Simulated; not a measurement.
Q: Valence configurations of Rf3+ (all share [Rn]). All-electron calculation, scalar-relativistic Kohn-Sham, PBEsol, spin-polarised, spherical densities, finite nucleus; open shells are filled with parallel spins first (spin-orbit coupling, left out, can overturn this in heavy ions); Fermi nuclear charge, rms radius 5.95 fm (estimated from 0.836 A^(1/3) + 0.57 fm). Program: a radial shooting solver on a logarithmic mesh with Libxc functionals. Order these by energy: 5f14 6d0.5 7p0.5; 5f14 7s1; 5f13.5 6d0.5 7s1; 5f14 6d1; 5f12 6d1 7s1 7p1; 5f13 7s2; 5f13.5 7s1 7p0.5; 5f14 7s0.5 7p0.5; 5f13 6d1 7s1; 5f13 7s1 7p1.

A: From the lowest, in eV above it: 5f14 7s1 0.000; 5f14 6d1 1.293; 5f14 7s0.5 7p0.5 4.424; 5f14 6d0.5 7p0.5 4.993; 5f13.5 6d0.5 7s1 9.755; 5f13.5 7s1 7p0.5 13.995; 5f13 6d1 7s1 20.284; 5f13 7s2 21.045; 5f13 7s1 7p1 29.635; 5f12 6d1 7s1 7p1 54.512. NIST lists [Rn] 5f14 7s1 as the ground configuration; this level of theory agrees among the configurations tried. The energies are those of spherical high-spin densities, not of single terms.

Cost: 10 timed runs behind this took 0.45 to 0.51 s of wall time each (median 0.48 s), on one thread (processor not recorded).
